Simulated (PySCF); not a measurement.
Match each property card to its molecule.

Structures:
1. `CC1=C[S@](=O)CC1`
2. `O=P(O)(O)c1ccsc1`
3. `CC#CC(=O)Cl`
4. `CC(C)[O][InH2]`

Card P (geometry PBE0-D3(BJ)/def2-SVP):
- Rotational constants A, B, C: 5.892, 1.330, 1.254 GHz
- Static isotropic polarisability (B3LYP/def2-SVPD): 81.2 au
- Lowest triplet excitation (Tamm–Dancoff) (TDA B3LYP/def2-SVPD): 4.02 eV
- Lowest singlet excitation (TDDFT B3LYP/def2-SVPD): 4.30 eV (288 nm, f = 0.002)
- Dipole moment (B3LYP/def2-SVPD): 1.44 D

Card Q (geometry GFN2-xTB):
- Rotational constants A, B, C: 2.795, 0.744, 0.678 GHz
- Static isotropic polarisability (wB97X-D/def2-SVPD): 92.6 au
- HOMO energy (wB97X-D/def2-SVPD): -9.29 eV
- Lowest singlet excitation (TDDFT wB97X-D/def2-SVPD): 5.86 eV (212 nm, f = 0.060)
- Lowest triplet excitation (Tamm–Dancoff) (TDA wB97X-D/def2-SVPD): 3.97 eV

Card R (geometry GFN2-xTB):
* Rotational constants A, B, C: 4.444, 1.689, 1.430 GHz
* Static isotropic polarisability (PBE0/def2-SVPD): 81.1 au
* Lowest singlet excitation (TDDFT PBE0/def2-SVPD): 4.55 eV (273 nm, f = 0.002)
* Lowest triplet excitation (Tamm–Dancoff) (TDA PBE0/def2-SVPD): 4.22 eV
* HOMO energy (PBE0/def2-SVPD): -6.58 eV

Card S (geometry PBE0-D3(BJ)/def2-SVP):
- Rotational constants A, B, C: 6.213, 1.438, 1.176 GHz
- Dipole moment (PBE0-D3(BJ)/def2-SVP): 4.30 D
- Point group: Cs

All species are isolated and taken at one optimised geometry (atoms past krypton carry core potentials, spin–orbit coupling is left out). Electronic properties by PySCF.

Task: Which card belongs to which structure?

Result: P = 4, Q = 2, R = 1, S = 3. What ties each card to its structure:
- 1 (card R), C5H8OS, monoisotopic mass 116.0 u, 7 heavy atoms: an asymmetric top with C = 1.430 GHz, the highest such constant on the cards; polarisability 81.1 au for 62 electrons.
- 2 (card Q), C4H5O3PS, monoisotopic mass 164.0 u, 9 heavy atoms: an asymmetric top with C = 0.678 GHz, the lowest such constant on the cards; polarisability 92.6 au for 84 electrons.
- 3 (card S), C4H3ClO, monoisotopic mass 102.0 u, 6 heavy atoms: point group Cs; an asymmetric top with C = 1.176 GHz; dipole 4.30 D.
- 4 (card P), C3H9InO, monoisotopic mass 176.0 u, 5 heavy atoms: an asymmetric top with C = 1.254 GHz; polarisability 81.2 au for 84 electrons; dipole 1.44 D.

Wall time of the runs: TDDFT PBE0/def2-SVPD (15 atoms), 56 s; PBE0-D3(BJ)/def2-SVP geometry optimisation (2 runs, 9 to 14 atoms), 33 s to 1.7 min each; TDDFT wB97X-D/def2-SVPD (14 atoms), 2.1 min; TDDFT B3LYP/def2-SVPD (14 atoms), 4.6 min. They ran on one thread of various AMD EPYC, Arm Neoverse and Intel Xeon processors (where recorded). The times give a sense of scale, and aren't a controlled comparison. Some hosts were shared, so the times are rough.
